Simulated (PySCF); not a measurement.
## A survey of ¹⁵N NMR shifts

- geometry: GFN2-xTB
- GIAO PBE0/pcSseg-1 shieldings
- program: PySCF
- averaged over atoms made equivalent by symmetry, fast rotation or ring inversion, one conformer, non-relativistic, isolated molecule

Shieldings were converted by a linear fit to measured shifts: ¹⁵N: δ = -148.07 − 0.921σ (rms 6.3 ppm, 71 shifts vs CH3NO2, solution or neat liquid). Occasional misses reach two or three times the rms, and more in compound classes unlike the fitted ones.

(1) Give the ¹⁵N shifts of `Cc1cccc2c1nnn2C`, `C=C[C@@H](C#N)[Si@H](C)P`, `C[C@@]1(C#N)C[C@@H]1[SiH2]P`, `Cc1nnn2c(C)cccc12`, `C#C[SiH2]CC(=C)C#N`.

(2) Order these by ¹⁵N shift, lowest first.
A. CC(=O)c1cnccp1
B. C=CC1=C[P@]1(=O)CC#N
C. C#C[Si@@](N)(P)C(=C)C

Answers

(1) 
```tsv
compound	environment	δ (ppm)
[CH3:1][c:2]1[cH:3][cH:4][cH:5][c:6]2[c:7]1[n:8][n:9][n:10]2[CH3:11]	N9: pyridine-type nitrogen of an azole	-9.9
[CH3:1][c:2]1[cH:3][cH:4][cH:5][c:6]2[c:7]1[n:8][n:9][n:10]2[CH3:11]	N8: pyridine-type nitrogen of an azole	-53.6
[CH3:1][c:2]1[cH:3][cH:4][cH:5][c:6]2[c:7]1[n:8][n:9][n:10]2[CH3:11]	N10: pyrrole-type ring nitrogen	-175.3
C=C[C@@H](C#N)[Si@H](C)P	nitrile nitrogen	-119.5
C[C@@]1(C#N)C[C@@H]1[SiH2]P	nitrile nitrogen	-124.4
[CH3:1][c:2]1[n:3][n:4][n:5]2[c:6]([CH3:7])[cH:8][cH:9][cH:10][c:11]12	N3: pyridine-type nitrogen of an azole	-34.0
[CH3:1][c:2]1[n:3][n:4][n:5]2[c:6]([CH3:7])[cH:8][cH:9][cH:10][c:11]12	N4: pyridine-type nitrogen of an azole	-61.6
[CH3:1][c:2]1[n:3][n:4][n:5]2[c:6]([CH3:7])[cH:8][cH:9][cH:10][c:11]12	N5: pyrrole-type ring nitrogen	-129.3
C#C[SiH2]CC(=C)C#N	nitrile nitrogen	-104.2
```

(2) C (-370.7 ppm, nitrogen bonded to Si, 2 H), B (-113.9 ppm, nitrile nitrogen), A (-65.0 ppm, pyridine-type ring nitrogen).

Time and hardware: 8 timed runs behind this (PBE0/pcSseg-1 NMR shielding; inputs of 15 to 20 atoms) needed 25 s to 2.4 min of wall time each (median 71 s), on one thread of various Arm Neoverse and Intel Xeon processors (where recorded). Some hosts were shared with other jobs.
